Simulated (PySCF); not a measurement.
One of the candidates below gave these computed data.

All candidates are C3H12N2OSi.

| technique | computed result |
| --- | --- |
| Polarisability | 83.8 au [CAM-B3LYP/def2-SVPD] |
| Rotational structure | rotational constants A, B, C: 4.107, 1.173, 1.009 GHz [GFN2-xTB] |
| 13C NMR | chemical shifts (computed TMS as zero) by class: 73.9 (1 C), 61.0 (1 C), 20.0 (1 C) ppm [GIAO PBE0/pcSseg-1] |
| Triplet | lowest triplet excitation (Tamm–Dancoff): 6.18 eV [TDA CAM-B3LYP/def2-SVPD] |
| 1H NMR | chemical shifts (computed TMS as zero) by class: 4.88 (1 H), 3.61 (2 H), 3.50 (3 H), 0.90 (2 H), 0.52 (4 H) ppm [GIAO PBE0/pcSseg-1] |
| Dipole | 1.03 D [CAM-B3LYP/def2-SVPD] |
| NMR, other nuclei | isotropic shieldings of nuclei other than C and H, by class: 235 (2 N), 302 (1 O), 368 (1 Si) ppm [GIAO PBE0/pcSseg-1] |

The electronic properties come from PySCF, for the isolated species, density fitting. Levels stand in brackets. The structure is a single GFN2-xTB conformer in the gas phase; no vibrational or solvent corrections. NMR values are class means; diastereotopic atoms form classes of their own.

Question: Which candidate is it?
A. `C[Si@@H](O)NCCN`
B. `CCN[Si@@H](N)OC`
C. `COCC[SiH](N)N`
D. `CCN[Si@@](C)(N)O`

Answer: C. It is `COCC[SiH](N)N`. Numbering: `[CH3:1][O:2][CH2:3][CH2:4][SiH:5]([NH2:6])[NH2:7]`. Its formula, C3H12N2OSi, gives 0 degrees of unsaturation, so no ring and no π bond. 3 carbons fall into 3 classes; from least to most shielded: sp3 carbon bound to oxygen [C3] (73.9 ppm), methoxy carbon [C1] (61.0 ppm), sp3 carbon bound to silicon [C4] (20.0 ppm). Hydrogen classes from least to most shielded: 1 H on an SiH silicon, Si5 (4.88 ppm), 2 H on an sp3 carbon bound to oxygen, C3 (3.61 ppm), 3 H on a methoxy carbon, C1 (3.50 ppm, a mean of values up to 0.5 ppm apart in this geometry), 2 H on an sp3 carbon bound to silicon, C4 (0.90 ppm, a mean of values up to 0.5 ppm apart in this geometry), 4 H on 2 silicon-bound nitrogens, N6/N7 (0.52 ppm, a mean of values up to 0.7 ppm apart in this geometry). The other shieldings belong to: 235 ppm, silicon-bound nitrogen [N6/N7]; 302 ppm, ether oxygen [O2]; 368 ppm, SiH silicon [Si5]. The optimised geometry has point group C1 and is an asymmetric top.

The others, at the same levels:
- `C[Si@@H](O)NCCN` fails: its computed 13C shifts are 54.6 (1 C), 47.0 (1 C), 3.6 (1 C) ppm, 1H shifts are 5.12 (1 H), 3.02 (1 H), 2.94 (1 H), 2.82 (1 H), 2.64 (1 H), 1.34 (1 H), 0.44 (2 H), 0.32 (1 H), 0.11 (3 H) ppm and rotational constant A is 4.322 GHz (against 4.107 GHz).
- `CCN[Si@@](C)(N)O` fails: its computed 13C shifts are 40.9 (1 C), 23.0 (1 C), -3.7 (1 C) ppm, 1H shifts are 2.95 (1 H), 2.66 (1 H), 1.48 (1 H), 1.18 (3 H), 0.64 (2 H), 0.39 (1 H), -0.03 (3 H) ppm and rotational constant A is 2.955 GHz (against 4.107 GHz).
- `CCN[Si@@H](N)OC` fails: its computed 13C shifts are 51.6 (1 C), 40.0 (1 C), 23.5 (1 C) ppm, 1H shifts are 5.08 (1 H), 3.89 (3 H), 3.21 (1 H), 2.87 (1 H), 0.98 (3 H), 0.26 (2 H), 0.00 (1 H) ppm and lowest triplet excitation (Tamm–Dancoff) is 5.98 eV (against 6.18 eV).

Each candidate is one conformer, not necessarily the lowest. Dipoles, sizes and rotational constants follow the conformer. The torsions of the flexible species, by atom-mapped SMILES:
- `[CH3:1][CH2:2][NH:3][Si@@:4]([CH3:5])([NH2:6])[OH:7]`: C1–C2–N3–Si4 -78°, C2–N3–Si4–C5 -51°, H–N6–Si4–N3 58°, H–N6–Si4–N3 -171°, H–O7–Si4–N3 56°
- `[CH3:1][CH2:2][NH:3][Si@@H:4]([NH2:5])[O:6][CH3:7]`: C1–C2–N3–Si4 -83°, C2–N3–Si4–N5 -167°, N3–Si4–O6–C7 -174°, H–N5–Si4–N3 64°, H–N5–Si4–N3 -70°

The conformers of `COCC[SiH](N)N` and `C[Si@@H](O)NCCN` aren't listed.

Wall time of the runs with 19 atoms in the input: PBE0/pcSseg-1 NMR shielding (4 runs), 29 to 86 s each; TDDFT CAM-B3LYP/def2-SVPD (3 runs), 71 to 89 s each; TDDFT PBE0/def2-SVPD, 2.1 min. They ran on one thread of various Arm Neoverse and Intel Xeon processors. Each time covers all that its run computed. The hosts were shared, so the times are rough.
